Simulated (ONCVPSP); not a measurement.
**Debugging a pseudopotential input (Pm (Z = 61), ONCVPSP 4.0.1)**

Command:

```bash
oncvpsp.x < Pm.dat > Pm.out
```

Input:

```
# ATOM AND REFERENCE CONFIGURATION
# atsym  z   nc   nv     iexc    psfile
  Pm 61.00   10    4  -001012      upf
#
#   n    l    f
    1    0    2.00
    2    0    2.00
    2    1    6.00
    3    0    2.00
    3    1    6.00
    3    2   10.00
    4    0    2.00
    4    1    6.00
    4    2   10.00
    4    3    4.00
    5    0    2.00
    5    1    6.00
    5    2    1.00
    6    0   15.00
#
# PSEUDOPOTENTIAL AND OPTIMIZATION
# lmax
    2
#
#   l,   rc,      ep,       ncon, nbas, qcut
    0    2.75    0.00    4    8    4.30
    1    2.15    0.00    3    6    6.70
    2    2.65    0.00    4    7    4.20
#
# LOCAL POTENTIAL
# lloc, lpopt,  rc(5),   dvloc0
    4    5    1.40    0.00
#
# VANDERBILT-KLEINMAN-BYLANDER PROJECTORs
# l, nproj, debl
    0    2    3.60
    1    2    0.60
    2    2    2.30
#
# MODEL CORE CHARGE
# icmod, fcfact, rcfact
    3    5.00    1.65
#
# LOG DERIVATIVE ANALYSIS
# epsh1, epsh2, depsh
   -3.00    5.00    0.02
#
# OUTPUT GRID
# rlmax, drl
    6.00    0.01
#
# TEST CONFIGURATIONS
# ncnf
    4
# nvcnf
#   n    l    f
    4
    5    0    2.00
    5    1    6.00
    5    2    1.00
    6    0    1.00
#
    4
    5    0    2.00
    5    1    6.00
    5    2    1.00
    6    0    0.00
#
    4
    5    0    2.00
    5    1    6.00
    5    2    0.00
    6    0    0.00
#
    4
    5    0    2.00
    5    1    6.00
    5    2    2.00
    6    0    1.00
#
```

This is an input that runs to its end, with one change: occupation of the last valence shell set to 15.00. The unchanged file is no sound one. Note: no bound ghost flagged; GHOST(+) flagged for s at 9.9 eV.

Question: How does the run end?

Answer: The program refuses the input: "test_data: reference configuration is negative ion".

```
ONCVPSP  (Optimized Norm-Conservinng Vanderbilt PSeudopotential)
scalar-relativistic version 4.0.1

test_data: reference configuration is negative ion
ERROR: test_data found   1 ERROR; stopping
```
